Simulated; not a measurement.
ClTl (SMILES [Cl][Tl]), singlet, at a GFN2-xTB geometry (such geometries of metal compounds can be far from the true shape) (core potentials on Tl), with bond 2-1 at 2.2 times its length.

The program was given this input:
Input:
```yaml
crystal:
  periodic: [false, false, false]
  atoms:
    - {symbol: Tl, position_ang: [-0.00000000, -0.00000000, -0.44980442]}
    - {symbol: Cl, position_ang: [0.00000000, 0.00000000, 5.25477395]}
basis:
  gaussian:
    orbitals: def2-SV_P_.json
hamiltonian:
  xc: hf
scf: {lower_state_search: off}
magnetization: {spin_polarized: true}
```
The basis file holds def2-SV(P) in the JSON format of the Basis Set Exchange.

Question: Predict the number of basis functions from the program with HF/def2-SV(P).

Answer: 44

Question: What is the computed total energy (HF/def2-SV(P))? The run ended on the closed-shell solution (S² = 0). Its stability was not checked, so at this stretched bond a broken-symmetry state may lie lower.

Answer: -630.8000 Eh
